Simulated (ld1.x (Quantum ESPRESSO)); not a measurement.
Ranking TM potentials for At

All share these settings but for the change named:

At (Z = 85), norm-conserving Troullier–Martins (Kleinman–Bylander form), made with ld1.x (Quantum ESPRESSO) 7.5 (LDA (PZ), scalar-relativistic). Core [Xe] 4f14, reference 5d10 6s1.5 6p5.5. Waves: 6p (bound): rc 1.90 bohr; 5d (bound): rc 1.80 bohr; 6s (bound): rc 1.50 bohr. Local part: the s channel. Core correction: a·sin(br)/r model core, default radius (core density twice the valence density).

Cutoff: the first of the cutoffs (Ry, on a coarse ladder) from which the occupation-weighted sum of valence levels, in a spherical-Bessel basis at the reference potential, stays within 10 and 1 mRy of its value at 400 Ry; the density cutoff is not measured.

The base gives 70 Ry.

Of 10 variants that were run, those that failed, showed a ghost or another fault, or gave nearly equal values are left out.

A variant can come out equal or close to the base.

Task: Rank these variants from softest to hardest (loose cutoff).
A. wave 6s (bound): rc 1.50 bohr becomes 6s (bound): rc 1.32 bohr
B. wave 5d (bound): rc 1.80 bohr becomes 5d (bound): rc 1.40 bohr
C. wave 5d (bound): rc 1.80 bohr becomes 5d (bound): rc 2.18 bohr

Result: C (60 Ry), B (70 Ry), A (110 Ry).

Cost: 4 timed runs behind this needed 1.8 to 2.7 s of wall time each, on one thread (processor not recorded).
